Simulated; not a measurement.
The gradient vanishes at this geometry of BiCl3.

```xyz
4

Bi    -0.0003     0.0000     0.0000
Cl    -1.2463     0.0000     2.1595
Cl    -1.2463     0.0000    -2.1595
Cl     2.4929     0.0000     0.0000
```
Charge 0, spin multiplicity 1.

Question: Minimum or saddle, according to frozen-core MP2/def2-TZVP with def2 ECPs, restricted?

Answer: First-order saddle, 125i cm⁻¹. Modes (cm⁻¹): 125i, 42, 42, 311, 311, 328. The lowest imaginary mode moves mainly Cl2, Cl3, Cl4, Bi1. Stepping along it and relaxing lowers the energy by 29.6 kcal/mol: the bonds are kept, in a shape that is pyramidal, angles summing to 293° (that point against this one: Bi–Cl 2.42 against 2.49 Å; sorted bond angles differing by up to 22°), and the point group is then C3v (minimum). Spin–orbit coupling is left out, which matters for heavy atoms.
